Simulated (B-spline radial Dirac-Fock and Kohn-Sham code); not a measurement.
Z = 90 (thorium), transition energy 1000 keV. Calculated with a radial finite-basis atomic code, using a Dirac-Hartree-Slater potential of the neutral atom with a Latter tail (no hole, which puts coefficients of high multipoles low close above an edge), finite nucleus with surface currents. Subshells that would emit electrons below 1 keV are left out.

Task: A pure transition shows α(K) = 0.0269, L1/L2 = 8.76 and L1/L3 = 196. What is its multipolarity?
A. E4
B. M1
C. E1
D. M3
E. E2
F. M4
G. E3
H. M2

Result: B. For comparison, α(K), L1/L2, L1/L3 are E1 0.00285, 9.11, 18.0; E2 0.00765, 2.58, 12.9; E3 0.0167, 1.34, 10.9; E4 0.0327, 0.920, 8.84; M2 0.0615, 6.80, 72.6; M3 0.108, 5.09, 20.5; M4 0.183, 4.00, 8.66.
